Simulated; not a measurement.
Results of a calculation; reference values are marked as such.
Task: Neutral radium, [Rn] 7s2. Code: a radial shooting solver on a logarithmic mesh with Libxc functionals. Model: non-relativistic Kohn-Sham, exchange-only B88, spin-polarised, spherical densities, point nucleus. Every spin shell is full or empty, so the densities are truly spherical. Functionals are evaluated on that one density, not self-consistently. Rank these exchange functionals by their error against the exact value of the orbitals, and give that value: LDA, PBE, RPBE, PW91, OPTX, AM05, SOGGA, B86b, G96, EV93, revTPSS, r2SCAN, Tao-Mo, TASK, MVS.

Result: Exact: -401.264 hartree. From best to worst, with 100 (|E| - |E exact|)/|E exact| (equal figures are ties): PW91 +0.01, MVS +0.02, B86b -0.04, r2SCAN -0.24, RPBE -0.27, PBE -0.37, G96 +0.43, EV93 -0.58, Tao-Mo -0.87, revTPSS -0.93, SOGGA -1.78, TASK -1.80, OPTX +1.95, AM05 -3.51, LDA -3.69.

Timing: the calculation behind this took 0.42 s of wall time on one thread (processor not recorded).
